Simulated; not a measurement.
Ag4+, configuration [Ar] 3d10 4s1 4p6 4d7 5d1 (not the ground configuration).

Method: Dirac Kohn-Sham, HCTH/407, spin-unpolarised, spherical densities, point nucleus; open shells fill j = l - 1/2 first; computed with a radial shooting solver on a logarithmic mesh with Libxc functionals.

Energy parts (Ry):
part                        energy
total                 -10622.83324
kinetic                11116.09410
electron-nucleus      -25544.63993
Hartree                 4106.42413
exchange-correlation    -300.71153

Orbitals (lengths in bohr, moments of r in powers of bohr; r(max) is where P^2 peaks):
orbital  occ.  eigenvalue (Ry)      <r^4>   r(max)   <1/r>     <r^2>  small-component weight
1s1/2       2        -1865.501  4.458e-06  0.02017   49.41  0.001309                2.96e-02
2s1/2       2        -279.5854  0.0007900   0.1141   11.39   0.02140                6.20e-03
2p1/2       2        -260.3572  0.0005139  0.08817   11.37   0.01599                6.22e-03
2p3/2       4        -247.4684  0.0005924  0.09242   10.68   0.01731                5.97e-03
3s1/2       2        -55.67478    0.03676   0.3326   3.989    0.1549                1.75e-03
3p1/2       2        -48.00487    0.03631   0.3189   3.897    0.1501                1.70e-03
3p3/2       4        -45.72038    0.04065   0.3288   3.730    0.1591                1.63e-03
3d3/2       4        -32.12522    0.03652   0.2714   3.569    0.1397                1.52e-03
3d5/2       6        -31.66315    0.03785   0.2743   3.525    0.1424                1.50e-03
4s1/2       1        -11.99893      1.183   0.8158   1.557    0.8964                4.64e-04
4p1/2       2         -9.51343      1.549   0.8482   1.450     1.010                4.14e-04
4p3/2       4         -9.10708      1.724   0.8712   1.400     1.066                3.96e-04
4d3/2       4         -5.17831      3.767   0.9677   1.160     1.503                2.86e-04
4d5/2       3         -5.11932      3.896   0.9759   1.148     1.529                2.82e-04
5d3/2       1         -1.85520      172.0    2.870  0.4149     10.94                5.49e-05
5d5/2       0         -1.84655      175.4    2.886  0.4126     11.05                5.45e-05

The highest occupied level is 5d3/2 at -25.241 eV. The density falls to 0.001 e/bohr^3 at r = 4.09 bohr. Summed over all electrons, <r^2> = 31.53 bohr^2, which gives a Langevin (diamagnetic) susceptibility term of -25 x 10^-6 cm^3/mol.

The run behind this needed 0.19 s of wall time on one thread (processor not recorded).
